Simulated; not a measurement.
Results of a calculation; reference values are marked as such.
Question: Species: Bh I. Configuration: [Rn] 5f13 6d5 7p3 (not the ground configuration). Code: a radial shooting solver on a logarithmic mesh with Libxc functionals. Model: scalar-relativistic Kohn-Sham, r2SCAN, spin-polarised, spherical densities, finite nucleus; open shells are filled with parallel spins first (spin-orbit coupling, left out, can overturn this in heavy ions); meta-GGA in the generalised Kohn-Sham scheme; Fermi nuclear charge, rms radius 5.97 fm (estimated from 0.836 A^(1/3) + 0.57 fm). Some entries of the table are withheld. Estimate them.

orbital,occ.,eigenvalue (Ry),r(max) (bohr),<r> (bohr)
1s up,1,-12498.52,0.005937,0.01069
1s down,1,-12498.52,0.005937,0.01069
2s up,1,-2492.233,0.03746,0.04482
2s down,1,-2492.216,0.03746,0.04482
2p up,3,-1931.517,0.03389,0.04411
2p down,3,-1931.501,0.03389,0.04411
3s up,1,-661.0657,0.1076,0.1164
3s down,1,-661.0403,0.1076,0.1164
3p up,3,-509.9874,0.1146,0.1246
3p down,3,-509.9588,0.1146,0.1246
3d up,5,-408.7996,0.09472,0.1146
3d down,5,-408.7700,0.09472,0.1146
4s up,1,-184.9239,0.2385,0.2488
4s down,1,-184.9023,0.2385,0.2488
4p up,3,-135.8206,0.2629,0.2754
4p down,3,-135.8074,0.2629,0.2754
4d up,5,-97.08877,0.2655,0.2845
4d down,5,-97.06999,0.2655,0.2844
4f up,7,-59.82007,0.2253,0.2720
4f down,7,-59.78955,0.2254,0.2720
5s up,1,-46.24659,0.4801,0.4980
5s down,1,-46.15425,0.4800,0.4979
5p up,3,-30.25411,0.5433,0.5697
5p down,3,-30.15140,0.5432,0.5697
5d up,5,-16.43896,0.5993,0.6473
5d down,5,-16.33355,0.5993,0.6471
6s up,1,-8.16062,0.9743,1.050
6s down,1,-7.99898,0.9712,1.041
6p up,3,-4.09927,1.180,1.311
6p down,3,-3.83587,1.170,1.290
5f up,7,-3.68372,(1),(2)
5f down,6,-3.55237,(3),(4)
6d up,5,-0.92885,1.574,1.927
6d down,0,-0.54166,1.536,1.916
7p up,3,(5),3.216,3.780

Answer: 
(1) 5f up r(max) (bohr): 0.6811
(2) 5f up <r> (bohr): 0.8177
(3) 5f down r(max) (bohr): 0.6806
(4) 5f down <r> (bohr): 0.8111
(5) 7p up eigenvalue (Ry): -0.31917

Time and hardware: the calculation behind this took 0.33 s of wall time on one thread (processor not recorded).
